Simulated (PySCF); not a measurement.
C₂H₇OSi, SMILES C[SiH](C)[O] (connectivity only; charge and spin as stated), charge -1, multiplicity 1. Atoms are numbered in the order given.

```xyz
11

C      0.1653    -0.8708    -1.5100
Si    -0.3008     0.2320     0.0000
C      0.1653    -0.8708     1.5100
O      0.3103     1.7023     0.0000
H     -0.3244    -1.8598    -1.4557
H      1.2565    -1.0291    -1.5570
H     -0.1420    -0.3884    -2.4524
H     -1.8351     0.1376     0.0000
H      1.2565    -1.0291     1.5570
H     -0.1420    -0.3884     2.4524
H     -0.3244    -1.8598     1.4557
```
Charge -1, spin multiplicity 1.

Geometry: B3LYP-D3(BJ)/def2-SVPD. The multiplicity is an assumed one; no other spin state was optimised. The isomer is the one that the SMILES or the coordinates give; other isomers of the formula were not compared.

The numbers are results of CAM-B3LYP/def2-SVPD in PySCF, not measurements.

Mulliken values depend strongly on the basis, most of all with diffuse functions as here. Atomic charges (e):

```
atom  meta-Löwdin  Mulliken    IAO
----  -----------  --------  -----
C1          -0.58      0.19  -0.73
Si2           [?]      0.46   1.14
C3          -0.58      0.19  -0.73
O4            [?]     -1.21  -1.07
H5            [?]     -0.09   0.11
H6            [?]     -0.14   0.11
H7            [?]     -0.17   0.12
H8          -0.25      0.16  -0.28
H9            [?]     -0.14   0.11
H10           [?]     -0.17   0.12
H11           [?]     -0.09   0.11
```

**Question.** Some entries are withheld; supply them. (Estimate from the structure and the level; the computed values follow.)

**Answer.** 
- Si2, meta-Löwdin: 0.97
- O4, meta-Löwdin: -1.03
- H5, meta-Löwdin: 0.07
- H6, meta-Löwdin: 0.08
- H7, meta-Löwdin: 0.08
- H9, meta-Löwdin: 0.08
- H10, meta-Löwdin: 0.08
- H11, meta-Löwdin: 0.07
